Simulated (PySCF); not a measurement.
bifluoride (F2H), SMILES F.[F-] (of its parts, which are bonded in the computed structure), charge -1, multiplicity 1. Atoms are numbered in the order given.

```xyz
3

F      0.0000     0.0000    -1.1602
H      0.0000     0.0000     0.0000
F      0.0000     0.0000     1.1602
```
Charge -1, spin multiplicity 1.

The structure is a stationary point at PBE-D3(BJ)/def2-TZVPD.

Two levels are set side by side: PBE/pcSseg-2 (PySCF) and HF/pcSseg-2 (PySCF). GIAO shifts against CFCl3 (¹⁹F), TMS (¹H) at the same level; non-relativistic, no solvent, atoms listed together averaged. Differences are taken from unrounded values.

```
quantity                    HF     PBE  PBE minus HF
----------------------  ------  ------  ------------
δ(¹⁹F) of F1, F3 (ppm)  -171.9  -262.4         -90.5
δ(¹H) of H2 (ppm)        20.77   17.29         -3.48
```

Rough cost on one machine, each run with all the roots and properties that it gave: HF against PBE within a factor of 2.
